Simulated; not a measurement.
`C[SiH2]CB(F)F`, relaxed with RKS PBE-D4/def2-SVP from a rough embedded geometry. The force threshold is 0.03 eV/Å; the program also tests the step.

Charge 0, multiplicity 1.

Start:

```xyz
13

C     0.964   -1.483    0.420
Si    0.815   -0.064   -0.718
C    -0.251    1.247    0.044
B    -1.748    0.842    0.175
F    -2.519    0.416   -0.971
F    -2.353    0.703    1.523
H     1.568   -2.277   -0.022
H    -0.115   -1.910    0.573
H     1.329   -1.179    1.445
H     0.237   -0.469   -1.983
H     2.169    0.467   -0.922
H    -0.237    2.201   -0.608
H     0.139    1.506    1.043
```

| step | energy (eV) | largest force (eV/Å) | largest move (Å) |
| --- | --- | --- | --- |
| 1 | -16156.9712 | 3.532 | 0.000 |
| 2 | -16157.3435 | 3.789 | 0.194 |
| 3 | -16157.4905 | 3.327 | 0.122 |
| 4 | -16157.8296 | 0.497 | 0.200 |
| 5 | -16157.8438 | 0.239 | 0.041 |
| 6 | -16157.8510 | 0.086 | 0.079 |
| 7 | -16157.8561 | 0.101 | 0.088 |
| 8 | -16157.8563 | 0.388 | 0.200 |
| 9 | -16157.8571 | 0.236 | 0.051 |
| 10 | -16157.8632 | 0.053 | 0.032 |
| 11 | -16157.8638 | 0.049 | 0.021 |
| 12 | -16157.8644 | 0.014 | 0.036 |
| 13 | -16157.8647 | 0.045 | 0.058 |
| 14 | -16157.8649 | 0.033 | 0.012 |
| 15 | -16157.8652 | 0.022 | 0.029 |

End:

```xyz
13

C     0.865   -1.508    0.484
Si    0.847   -0.040   -0.703
C    -0.299    1.338   -0.036
B    -1.725    0.772    0.210
F    -2.692    0.834   -0.710
F    -2.042    0.133    1.344
H     1.535   -2.311    0.114
H    -0.152   -1.933    0.605
H     1.222   -1.196    1.487
H     0.352   -0.470   -2.060
H     2.235    0.524   -0.870
H    -0.303    2.163   -0.776
H     0.158    1.693    0.911
```

Run time 29 s (2 threads of an AMD EPYC 7R13 on a shared host); peak host memory 0.22 GiB.
